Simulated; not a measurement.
Values are calculated unless marked as measured or tabulated.
All-electron atom: the thorium ion Th3+ in [Rn] 5f1.

Code: a radial shooting solver on a logarithmic mesh with Libxc functionals. Model: Dirac Kohn-Sham, PBE, spin-unpolarised, spherical densities, finite nucleus; open shells fill j = l - 1/2 first; Fermi nuclear charge, rms radius 5.7848 fm.

Energy parts (eV):
part                       energy
total                  -721668.08
kinetic                 872673.77
electron-nucleus      -1850444.55
Hartree                 268591.43
exchange-correlation    -12488.73

Orbitals (lengths in bohr, moments of r in powers of bohr; r(max) is where P^2 peaks):
orbital  occ.  eigenvalue (eV)    r(max)       <r^4>   <1/r>
1s1/2       2        -109682.4  0.008453   2.205e-07   117.8
2s1/2       2        -20333.00   0.05021  0.00003025   29.65
2p1/2       2        -19611.08   0.03601  0.00001738   29.63
2p3/2       4        -16178.46   0.04469  0.00003171   22.22
3s1/2       2        -5108.091    0.1415    0.001078   10.82
3p1/2       2        -4776.047    0.1312   0.0009164   10.73
3p3/2       4        -3989.887    0.1484    0.001421   8.776
3d3/2       4        -3453.046    0.1144   0.0009055   8.678
3d5/2       6        -3291.675    0.1190    0.001028   8.275
4s1/2       2        -1297.015    0.3156     0.02218   4.631
4p1/2       2        -1147.668    0.3117     0.02270   4.524
4p3/2       4        -945.0842    0.3455     0.03397   3.850
4d3/2       4        -704.1576    0.3337     0.03627   3.667
4d5/2       6        -666.6755    0.3436     0.04061   3.526
4f5/2       6        -350.6678    0.2942     0.04571   3.248
4f7/2       8        -341.1137    0.2986     0.04834   3.195
5s1/2       2        -299.0529    0.6613      0.4190   2.034
5p1/2       2        -242.1248    0.6822      0.5114   1.922
5p3/2       4        -195.8198    0.7541      0.7737   1.675
5d3/2       4        -112.3261    0.8225       1.389   1.448
5d5/2       6        -105.5470    0.8466       1.576   1.396
6s1/2       2         -64.7183     1.424       10.14  0.8561
6p1/2       2         -48.4852     1.558       16.11  0.7597
6p3/2       4         -40.7580     1.743       25.33  0.6651
5f5/2       1         -22.8244     1.158       18.09  0.8450
5f7/2       0         -22.1921     1.182       19.89  0.8252
6d3/2       0         -21.8357     2.272       91.13  0.4825
6d5/2       0         -21.1143     2.346       102.2  0.4670
7s1/2       0         -20.8828     3.207       229.9  0.3744

The highest occupied level is 5f5/2 at -22.824 eV. For comparison, the ionisation energy in NIST's Atomic Spectra Database is 28.65 eV (measured). In exact Kohn-Sham theory the highest level is minus the ionisation energy, but local and semilocal functionals leave it too shallow, through self-interaction and a potential that decays too fast; potentials with the right tail come closer. Summed over all electrons, <r^2> = 52.28 bohr^2, which gives a Langevin (diamagnetic) susceptibility term of -41.4 x 10^-6 cm^3/mol. The electron density at the nucleus is 5.216e+06 e/bohr^3. The density falls to 0.001 e/bohr^3 at r = 3.68 bohr.

Beside tabulated values, note that spin-unpolarised runs miss the spin-polarisation part of the exchange energy of open shells.

Run time: the run behind this took 0.24 s (wall time) on one thread (processor not recorded).
